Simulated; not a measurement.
Relaxation of ClH5O2Si2 (intended: SMILES O[Si](O)([SiH3])Cl; torsions set: H6-O1-Si2-Cl5 = 0 deg, Cl5-Si2-O3-H7 = 120 deg, Cl5-Si2-Si4-H8 = 180 deg). Method: PBE0/def2-TZVP, restricted.

Input:
```yaml
crystal:
  periodic: [false, false, false]
  atoms:
    - { symbol: O, position_ang: [0.0336, -0.2249, 1.897] }
    - { symbol: Si, position_ang: [0.5687, 0.1112, 0.3012] }
    - { symbol: O, position_ang: [1.7148, -1.0727, -0.1805] }
    - { symbol: Si, position_ang: [-1.1763, 0.0759, -1.0938] }
    - { symbol: Cl, position_ang: [1.4564, 2.007, 0.2513] }
    - { symbol: H, position_ang: [0.2808, 0.5793, 2.4194] }
    - { symbol: H, position_ang: [1.7917, -1.6797, 0.5983] }
    - { symbol: H, position_ang: [-1.7998, -1.2552, -1.059] }
    - { symbol: H, position_ang: [-0.715, 0.3688, -2.4587] }
    - { symbol: H, position_ang: [-2.1549, 1.0903, -0.6752] }
basis:
  gaussian: { orbitals: def2-TZVP }
hamiltonian:
  xc: pbe0
magnetization:
  spin_polarized: false
relax:
  f_tol: 0.004
  max_steps: 150
  escape_saddle: false
```

Output:

```
[...]
integrals: 0.15 GiB planned
1326 factors; their error is unknown
mean field: 1.26 GiB planned
mean field -32445.20660349 eV, -1192.3393505273 hartree, gradient 1.0e-5 eV, S^2 0.000000; 0 other end points of the search recorded, 0 dependent functions left out
the calculation of the forces begins
reference -32445.20663745 eV, -1192.3393517755 hartree; 33, 33 occupied and 170, 170 virtual orbitals, 1326 factors
relax step   4: F+E_penalty+E_count = -32445.20660349 eV  Δ(F+E_penalty+E_count) = -5.751e-2 eV  max|allowed force component| = 8.828e-1 eV/Å  Δτ_max = 0.2000 Å  (36 SCF iters, accepted)
these checks for a lower state are left out or cut short: starts, cluster_reference, orbital_swaps, neighbouring_geometries, increment
integrals: 0.14 GiB planned
1326 factors; their error is unknown
mean field: 1.26 GiB planned
mean field -32445.22772858 eV, -1192.3401268600 hartree, gradient 1.2e-5 eV, S^2 0.000000; 0 other end points of the search recorded, 0 dependent functions left out
the calculation of the forces begins
reference -32445.22776257 eV, -1192.3401281092 hartree; 33, 33 occupied and 170, 170 virtual orbitals, 1326 factors
relax step   5: F+E_penalty+E_count = -32445.22772858 eV  Δ(F+E_penalty+E_count) = -2.113e-2 eV  max|allowed force component| = 7.641e-1 eV/Å  Δτ_max = 0.2000 Å  (36 SCF iters, accepted)
these checks for a lower state are left out or cut short: starts, cluster_reference, orbital_swaps, neighbouring_geometries, increment
integrals: 0.14 GiB planned
1326 factors; their error is unknown
mean field: 1.26 GiB planned
mean field -32445.24009893 eV, -1192.3405814620 hartree, gradient 2.6e-5 eV, S^2 0.000000; 0 other end points of the search recorded, 0 dependent functions left out
the calculation of the forces begins
reference -32445.24013268 eV, -1192.3405827024 hartree; 33, 33 occupied and 170, 170 virtual orbitals, 1326 factors
relax step   6: F+E_penalty+E_count = -32445.24009893 eV  Δ(F+E_penalty+E_count) = -1.237e-2 eV  max|allowed force component| = 4.972e-1 eV/Å  Δτ_max = 0.1489 Å  (30 SCF iters, accepted)
these checks for a lower state are left out or cut short: starts, cluster_reference, orbital_swaps, neighbouring_geometries, increment
integrals: 0.14 GiB planned
1326 factors; their error is unknown
mean field: 1.26 GiB planned
mean field -32445.25387540 eV, -1192.3410877381 hartree, gradient 1.2e-5 eV, S^2 0.000000; 0 other end points of the search recorded, 0 dependent functions left out
the calculation of the forces begins
reference -32445.25390926 eV, -1192.3410889822 hartree; 33, 33 occupied and 170, 170 virtual orbitals, 1326 factors
relax step   7: F+E_penalty+E_count = -32445.25387540 eV  Δ(F+E_penalty+E_count) = -1.378e-2 eV  max|allowed force component| = 3.245e-2 eV/Å  Δτ_max = 0.0806 Å  (30 SCF iters, accepted)
these checks for a lower state are left out or cut short: starts, cluster_reference, orbital_swaps, neighbouring_geometries, increment
integrals: 0.14 GiB planned
1326 factors; their error is unknown
mean field: 1.26 GiB planned
mean field evaluation 64: about -32445.1376 eV, gradient 1.5e0 eV
mean field -32445.25379428 eV, -1192.3410847569 hartree, gradient 1.2e-5 eV, S^2 0.000000; 0 other end points of the search recorded, 0 dependent functions left out
the calculation of the forces begins
reference -32445.25382814 eV, -1192.3410860012 hartree; 33, 33 occupied and 170, 170 virtual orbitals, 1326 factors
relax step   8: F+E_penalty+E_count = -32445.25379428 eV  Δ(F+E_penalty+E_count) = +8.112e-5 eV  max|allowed force component| = 1.514e-1 eV/Å  Δτ_max = 0.0258 Å  (31 SCF iters, rejected (line search))
these checks for a lower state are left out or cut short: starts, cluster_reference, orbital_swaps, neighbouring_geometries, increment
integrals: 0.14 GiB planned
1326 factors; their error is unknown
mean field: 1.26 GiB planned
mean field -32445.25448331 eV, -1192.3411100783 hartree, gradient 1.2e-5 eV, S^2 0.000000; 0 other end points of the search recorded, 0 dependent functions left out
the calculation of the forces begins
reference -32445.25451716 eV, -1192.3411113221 hartree; 33, 33 occupied and 170, 170 virtual orbitals, 1326 factors
relax step   9: F+E_penalty+E_count = -32445.25448331 eV  Δ(F+E_penalty+E_count) = -6.079e-4 eV  max|allowed force component| = 1.389e-2 eV/Å  Δτ_max = 0.0129 Å  (30 SCF iters, accepted)
these checks for a lower state are left out or cut short: starts, cluster_reference, orbital_swaps, neighbouring_geometries, increment
integrals: 0.14 GiB planned
1326 factors; their error is unknown
mean field: 1.26 GiB planned
mean field -32445.25473954 eV, -1192.3411194945 hartree, gradient 1.2e-5 eV, S^2 0.000000; 0 other end points of the search recorded, 0 dependent functions left out
the calculation of the forces begins
reference -32445.25477341 eV, -1192.3411207391 hartree; 33, 33 occupied and 170, 170 virtual orbitals, 1326 factors
relax step  10: F+E_penalty+E_count = -32445.25473954 eV  Δ(F+E_penalty+E_count) = -2.562e-4 eV  max|allowed force component| = 1.255e-2 eV/Å  Δτ_max = 0.0204 Å  (31 SCF iters, accepted)
these checks for a lower state are left out or cut short: starts, cluster_reference, orbital_swaps, neighbouring_geometries, increment
integrals: 0.15 GiB planned
1326 factors; their error is unknown
mean field: 1.26 GiB planned
mean field -32445.25476290 eV, -1192.3411203532 hartree, gradient 1.2e-5 eV, S^2 0.000000; 0 other end points of the search recorded, 0 dependent functions left out
the calculation of the forces begins
reference -32445.25479679 eV, -1192.3411215983 hartree; 33, 33 occupied and 170, 170 virtual orbitals, 1326 factors
relax step  11: F+E_penalty+E_count = -32445.25476290 eV  Δ(F+E_penalty+E_count) = -2.337e-5 eV  max|allowed force component| = 7.941e-3 eV/Å  Δτ_max = 0.0109 Å  (32 SCF iters, accepted)
these checks for a lower state are left out or cut short: starts, cluster_reference, orbital_swaps, neighbouring_geometries, increment
integrals: 0.15 GiB planned
1326 factors; their error is unknown
mean field: 1.26 GiB planned
mean field evaluation 96: about -32445.2548 eV, gradient 3.5e-3 eV
mean field -32445.25477870 eV, -1192.3411209335 hartree, gradient 1.2e-5 eV, S^2 0.000000; 0 other end points of the search recorded, 0 dependent functions left out
the calculation of the forces begins
reference -32445.25481258 eV, -1192.3411221787 hartree; 33, 33 occupied and 170, 170 virtual orbitals, 1326 factors
relax step  12: F+E_penalty+E_count = -32445.25477870 eV  Δ(F+E_penalty+E_count) = -1.579e-5 eV  max|allowed force component| = 5.539e-3 eV/Å  Δτ_max = 0.0032 Å  (32 SCF iters, accepted)
these checks for a lower state are left out or cut short: starts, cluster_reference, orbital_swaps, neighbouring_geometries, increment
integrals: 0.14 GiB planned
1326 factors; their error is unknown
mean field: 1.26 GiB planned
mean field -32445.25478709 eV, -1192.3411212421 hartree, gradient 1.9e-5 eV, S^2 0.000000; 0 other end points of the search recorded, 0 dependent functions left out
the calculation of the forces begins
reference -32445.25482097 eV, -1192.3411224872 hartree; 33, 33 occupied and 170, 170 virtual orbitals, 1326 factors
relax step  13: F+E_penalty+E_count = -32445.25478709 eV  Δ(F+E_penalty+E_count) = -8.397e-6 eV  max|allowed force component| = 1.861e-3 eV/Å  Δτ_max = 0.0020 Å  (21 SCF iters, accepted)
integrals: 0.14 GiB planned
1326 factors; their error is unknown
mean field: 1.26 GiB planned
mean field -32445.25478709 eV, -1192.3411212421 hartree, gradient 1.8e-5 eV, S^2 0.000000; 1 other end points of the search recorded, 0 dependent functions left out
the calculation of the forces begins
reference -32445.25482097 eV, -1192.3411224872 hartree; 33, 33 occupied and 170, 170 virtual orbitals, 1326 factors
Total energy: -32445.25482097 eV, -1192.3411224872 hartree
Atom 0 at     0.151359    -0.203757     1.933435 Å, force     0.000394     0.000540     0.000525 eV/Å
Atom 1 at     0.565852     0.021438     0.364305 Å, force    -0.001153    -0.001861     0.000729 eV/Å
Atom 2 at     1.538094    -1.201154    -0.092234 Å, force     0.000310    -0.000202     0.000076 eV/Å
Atom 3 at    -1.232037     0.082159    -1.121161 Å, force    -0.000317    -0.000393    -0.000309 eV/Å
Atom 4 at     1.561212     1.838936     0.272190 Å, force     0.001414     0.001723    -0.000072 eV/Å
Atom 5 at     0.000930     0.577245     2.468813 Å, force    -0.000075    -0.000405    -0.000643 eV/Å
Atom 6 at     2.278659    -1.429666     0.474549 Å, force    -0.000049     0.000268     0.000009 eV/Å
Atom 7 at    -1.983420    -1.199378    -1.072905 Å, force    -0.000192     0.000150    -0.000385 eV/Å
Atom 8 at    -0.742405     0.321644    -2.502929 Å, force    -0.000119     0.000172    -0.000005 eV/Å
Atom 9 at    -2.138244     1.192533    -0.724062 Å, force    -0.000212     0.000008     0.000076 eV/Å
Dipole moment:    -0.000815     0.014108     0.262471 e Å
```

Vibrations at the relaxed geometry, end of the output:

```
Atom 1 at     0.565852     0.021438     0.364305 Å, force    -0.001176    -0.002058     0.000589 eV/Å
Atom 2 at     1.538094    -1.201154    -0.092234 Å, force     0.000337    -0.000296     0.000105 eV/Å
Atom 3 at    -1.232037     0.082159    -1.121161 Å, force    -0.000191    -0.000374    -0.000205 eV/Å
Atom 4 at     1.561212     1.838936     0.272190 Å, force     0.001372     0.001777    -0.000017 eV/Å
Atom 5 at     0.000930     0.577245     2.468813 Å, force    -0.000085    -0.000369    -0.000691 eV/Å
Atom 6 at     2.278659    -1.429666     0.474549 Å, force    -0.000081     0.000340     0.000037 eV/Å
Atom 7 at    -1.983420    -1.199378    -1.072906 Å, force    -0.000213     0.000169    -0.000385 eV/Å
Atom 8 at    -0.742405     0.321644    -2.502929 Å, force    -0.000139     0.000213    -0.000005 eV/Å
Atom 9 at    -2.138244     1.192533    -0.724062 Å, force    -0.000262     0.000014     0.000073 eV/Å
Dipole moment:    -0.000813     0.014106     0.262475 e Å
Vibrations: 96.70 104.98 140.50 194.86 199.10 254.25 265.35 341.75 437.77 505.61 521.08 557.98 805.11 816.03 857.35 915.91 932.56 936.01 974.99 2222.42 2233.63 2240.22 3895.76 3920.21 cm⁻¹, zero-point energy 1.510756 eV
```

Outcome: the intended bonds are there; minimum. Bonds are judged by distance (1.2 times the sum of covalent radii, 1.32 for bridging hydrogen, 1.5 where pieces are held stiffly; atoms across a flat four-ring of two O, N, S or halogen bridges, and doubly bridged s-block atoms, are not joined).
